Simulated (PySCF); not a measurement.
One ligand Y is varied and pulled off as a radical: Cd(OH)1–Y. Isolated molecules, 0 K electronic values unless said otherwise. One relaxed conformer stands for each flexible species; it need not be the lowest. Multiplicities are imposed; where one is given, others were not computed. Strings in code marks are SMILES.

The charge on the central atom (Mulliken) from two functionals at the same geometries (TPSS-D3(BJ)/def2-SVP), both in PySCF: PBE-D3(BJ)/def2-TZVP and TPSSh-D3(BJ)/def2-TZVP. 

| species | PBE-D3(BJ)/def2-TZVP (e) | TPSSh-D3(BJ)/def2-TZVP (e) |
|---|---|---|
| ligand removed as a radical ([Cd(OH)]) | 0.38 | 0.42 |
| Y = F ([Cd(OH)(F)]) | 0.87 | 0.95 |
| Y = Br ([Cd(OH)(Br)]) | 0.72 | 0.80 |
| Y = OH ([Cd(OH)2]) | 0.77 | 0.85 |
| Y = CH3 ([Cd(OH)(CH3)]) | 0.65 | 0.71 |
| Y = N(CH3)2 ([Cd(OH)(N(CH3)2)]) | 0.63 | 0.72 |

Over these rows, drawn at random from the members with no instability flagged (it was tested for open shells, ions and some series alone), PBE minus TPSSh-D3(BJ): mean -0.07 e, from -0.08 e to -0.04 e.
